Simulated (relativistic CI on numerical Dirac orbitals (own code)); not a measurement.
# Radial parameters of Hs XVI

Method of calculation: Dirac-Coulomb-Breit CI, separate exchange-only KLI orbitals for each configuration, model QED (radiative potential, 1s self-energy scaled to tabulated hydrogen-like ionisation energies), unscaled Slater integrals (own radial code, finite nucleus).

Slater integrals F^k, G^k are unscaled and averaged over j, outside the closed core [Xe] 4f14 5d10 6p6; ζ comes from projecting the Hamiltonian with its Breit term on Σ l·s of the shell.

- 5f7.6s2: F^2(5f,5f) = 143380, F^4(5f,5f) = 96692, F^6(5f,5f) = 72331, ζ(5f) = 12326 cm⁻¹; <r>(5f) = 0.7121, <r^2>(5f) = 0.5805 (bohr units).
- 5f9: F^2(5f,5f) = 141940, F^4(5f,5f) = 95635, F^6(5f,5f) = 71496, ζ(5f) = 11997 cm⁻¹; <r>(5f) = 0.7193, <r^2>(5f) = 0.5926 (bohr units).
- 5f8.6s: F^2(5f,5f) = 142660, F^4(5f,5f) = 96165, F^6(5f,5f) = 71914, ζ(5f) = 12161, G^3(5f,6s) = 58285 cm⁻¹; <r>(5f) = 0.7157, <r^2>(5f) = 0.5865, <r>(6s) = 0.9384, <r^2>(6s) = 0.9765 (bohr units).

Averages of the first 6 configurations, taken without configuration mixing, which lowers the lowest level and can move excited configurations by several eV; other configurations of the list can lie among them:

```csv
Configuration,Parity,States,Average energy above the lowest level (eV)
5f7.6s2,odd,3432,22.4
5f9,odd,2002,119.3
5f8.6s,even,6006,69.8
5f6.6s2.7s,even,6006,162.5
5f5.6s2.7s2,odd,2002,311.5
5f7.7s2,odd,3432,398.0
```

Time and hardware: the calculation behind this took 1.3 s (wall time) on one thread (processor not recorded).
